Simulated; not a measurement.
Spin polarisation of the 5f11 shell in Es2+. Start: [Rn] 5f(up 5.5, down 5.5); electrons of 5f are moved from spin down to spin up, other shells keep equal spins. All-electron calculation, scalar-relativistic Kohn-Sham, SCAN, spin-polarised, spherical densities, finite nucleus; meta-GGA in the generalised Kohn-Sham scheme; Fermi nuclear charge, rms radius of each element as measured or else 0.836 A^(1/3) + 0.57 fm. Program: a radial shooting solver on a logarithmic mesh with Libxc functionals.

moment (Bohr magnetons),E - E(0) (eV),e(5f up) (eV),e(5f down) (eV),6p down minus up (eV)
0,0.000,-19.068,-19.068,0.000
0.75,-0.080,-19.277,-18.849,0.244
1.5,-0.322,-19.478,-18.618,0.488
2.25,-0.727,-19.670,-18.372,0.731
3,-1.298,-19.855,-18.110,0.970

At moment 3 the spin-polarisation energy is -1.298 eV and the 5f exchange splitting 1.746 eV, that is 0.582 eV per Bohr magneton; E = -I m^2/4 would give I = 0.577 eV.

Run times: 5 timed runs behind this took 0.34 s of wall time each, on one thread (processor not recorded).
